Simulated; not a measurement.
Results of a calculation; reference values are marked as such.
Fr21+, 66 electrons, occupied as [Kr] 4d10 4f14 5s2 5p4. Level of theory: non-relativistic Kohn-Sham, LDA (Slater exchange, Perdew-Wang correlation), spin-unpolarised, spherical densities, point nucleus; relativity is left out, which matters for an element this heavy (a radial shooting solver on a logarithmic mesh with Libxc functionals).

Unscreened Slater integrals over Kohn-Sham orbitals (cm^-1).

| integral | value |
|---|---|
| F0(5p,5p) | 247500 |
| F2(5p,5p) | 134330 |
| F0(5p,5s) | 251040 |
| G1(5p,5s) | 174700 |
| F0(5p,4f) | 304300 |
| F2(5p,4f) | 95864 |
| G2(5p,4f) | 28774 |
| G4(5p,4f) | 27007 |
| F0(5p,4d) | 303190 |
| F2(5p,4d) | 98111 |
| G1(5p,4d) | 27335 |
| G3(5p,4d) | 27747 |
| F0(5s,5s) | 254810 |
| F0(5s,4f) | 311220 |
| G3(5s,4f) | 29678 |
| F0(5s,4d) | 310040 |
| G2(5s,4d) | 29736 |
| F0(4f,4f) | 523430 |
| F2(4f,4f) | 270170 |
| F4(4f,4f) | 174480 |
| F6(4f,4f) | 127050 |
| F0(4f,4d) | 510420 |
| F2(4f,4d) | 254140 |
| F4(4f,4d) | 164600 |
| G1(4f,4d) | 277040 |
| G3(4f,4d) | 184550 |
| G5(4f,4d) | 133600 |
| F0(4d,4d) | 505090 |
| F2(4d,4d) | 258610 |
| F4(4d,4d) | 174660 |

Derived for the open shells (J is the average intra-shell exchange parameter used in DFT+U). 5p: J = F2/5 = 26870 cm^-1.

Cost: the run behind this took 0.17 s of wall time on one thread (processor not recorded).
